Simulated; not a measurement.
Reactions of CH₃BrZn, SMILES `[CH3][Zn][Br]`.

Program: an electronic-structure code. Geometries: PBE0-D4/def2-TZVP. ΔE: electronic, gas phase. CCSD(T)/CBS is the MP2 limit (def2-TZVPP, def2-QZVPP) plus CCSD(T) − MP2 in def2-TZVPP, frozen cores. This one scheme is used for every species. Double bonds are as drawn, so ΔE can hold a change between cis and trans. Functionals use def2-TZVPP. def2 core potentials past Kr. For Br, Ge, In, Sn outer-core shells are correlated without core-valence functions, which leaves a few kJ/mol of doubt a bond. Scalar relativity is left out up to krypton. Each species was taken in one conformer, which may not be the lowest.

```
                                                                           reaction  CCSD(T)/CBS(def2) (eV)
                    `[CH3][Zn][Br]` + `CN(C)[Si]Br` → `C[N](C)[Zn][Br]` + `C[Si]Br`                    1.28
  `[CH3][Zn][Br]` + `[CH3][AlH][S][SiH3]` → `[CH3][Zn][S][SiH3]` + `[CH3][AlH][Br]`                    0.09
          `[CH3][Zn][Br]` + `C[S][GeH2][CH3]` → `C[S][Zn][Br]` + `[CH3][GeH2][CH3]`                   -0.30
`[CH3][Zn][Br]` + `O[CH2][SnH]([F])[Cl]` → `[CH3][Zn][CH2]O` + `[F][SnH]([Cl])[Br]`                       ?
            `[CH3][Zn][Br]` + `[Br][InH][Br]` → `[CH3][ZnH]` + `[Br][In]([Br])[Br]`                       ?
      `[CH3][Zn][Br]` + `[CH3][GeH2][CH]=N` → `[CH3][Zn][CH]=N` + `[CH3][GeH2][Br]`                    0.89
                          `[CH3][Zn][Br]` + `F/C=C/Br` → `[Br][Zn][Br]` + `C/C=C\F`                   -1.95
                           `[CH3][Zn][Br]` + `[SiH3]S` → `[CH3][Zn][S][SiH3]` + HBr                    0.53
                              `[CH3][Zn][Br]` + `C#COC` → `C#C[O][Zn][CH3]` + `CBr`                       ?
             `[CH3][Zn][Br]` + `[SiH3]N[SiH3]` → `[CH3][Zn][N]([SiH3])[SiH3]` + HBr                    1.15
```

Fill in the missing values. (Estimate.)

The calculation gave: `[CH3][Zn][Br]` + `O[CH2][SnH]([F])[Cl]` → `[CH3][Zn][CH2]O` + `[F][SnH]([Cl])[Br]`: +0.93 eV; `[CH3][Zn][Br]` + `[Br][InH][Br]` → `[CH3][ZnH]` + `[Br][In]([Br])[Br]`: +0.46 eV; `[CH3][Zn][Br]` + `C#COC` → `C#C[O][Zn][CH3]` + `CBr`: +0.54 eV.

Largest T1 diagnostic: 0.016, for `C#C[O][Zn][CH3]`.

Wall times of runs on species here (2 to 14 atoms): PBE0-D4/def2-TZVPP single point (29 runs), 0.5 to 9 s each on 2 to 4 threads, plus one NVIDIA H100 GPU for 2 of the runs; MP2/def2-QZVPP single point (14 runs), 5.5 to 30 s each on 2 to 4 threads; PBE0-D4/def2-TZVP relaxation (29 runs), 2.5 to 87 s each on 2 to 4 threads, plus one NVIDIA H100 GPU for 3 of the runs; PBE0-D4/def2-TZVP vibrational analysis (22 runs), 3.5 s to 6.3 min each on 2 to 4 threads, plus one NVIDIA H100 GPU for 3 of the runs. They ran on various AMD EPYC, Arm Neoverse and Intel Xeon processors (where recorded). Some hosts and some GPUs were shared, and the program was a development build.
